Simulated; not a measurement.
Results of a calculation; reference values are marked as such.
Q: The californium ion Cf77+, 21 electrons, occupied as [Ar] 3d3 (the NIST ground configuration). Code: a radial shooting solver on a logarithmic mesh with Libxc functionals. Model: non-relativistic Kohn-Sham, TPSS, spin-polarised, spherical densities, point nucleus; open shells are filled with parallel spins first (spin-orbit coupling, left out, can overturn this in heavy ions); meta-GGA in the generalised Kohn-Sham scheme; relativity is left out, which matters for an element this heavy. Some entries of the table are withheld. Estimate them.

orbital,occ.,eigenvalue (eV),<1/r> (bohr^-1)
1s up,1,-120939.4,97.46
1s down,1,-120939.3,97.46
2s up,1,-26284.81,23.35
2s down,1,-26259.82,23.37
2p up,3,(1),23.35
2p down,3,(2),23.36
3s up,1,(3),9.790
3s down,1,(4),9.769
3p up,3,(5),9.744
3p down,3,(6),9.722
3d up,3,-9985.292,9.649
3d down,0,-9950.474,9.636

A: 
(1) 2p up eigenvalue (eV): -25723.35
(2) 2p down eigenvalue (eV): -25705.03
(3) 3s up eigenvalue (eV): -10607.53
(4) 3s down eigenvalue (eV): -10585.94
(5) 3p up eigenvalue (eV): -10371.58
(6) 3p down eigenvalue (eV): -10346.38

Run time: the run behind this took 0.08 s (wall time) on one thread (processor not recorded).
